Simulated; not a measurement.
Values are calculated unless marked as measured or tabulated.
Task: All-electron atom: Rn LI in [Kr]. Code: a radial shooting solver on a logarithmic mesh with Libxc functionals. Model: scalar-relativistic Kohn-Sham, PBE, spin-unpolarised, spherical densities, point nucleus. Some entries of the table are withheld. Estimate them.

orbital,occ.,eigenvalue (hartree),<1/r> (bohr^-1)
1s,2,-3722.144,109.5
2s,2,(1),(2)
2p,6,-656.1308,(3)
3s,2,-254.6847,9.673
3p,6,-226.0604,8.659
3d,10,(4),8.091
4s,2,(5),4.674
4p,6,-109.3113,4.282

Result: 
(1) 2s eigenvalue (hartree): -756.6907
(2) 2s <1/r> (bohr^-1): 25.77
(3) 2p <1/r> (bohr^-1): 22.20
(4) 3d eigenvalue (hartree): -199.6584
(5) 4s eigenvalue (hartree): -119.9392

Time and hardware: the calculation behind this took 0.13 s of wall time on one thread (processor not recorded).
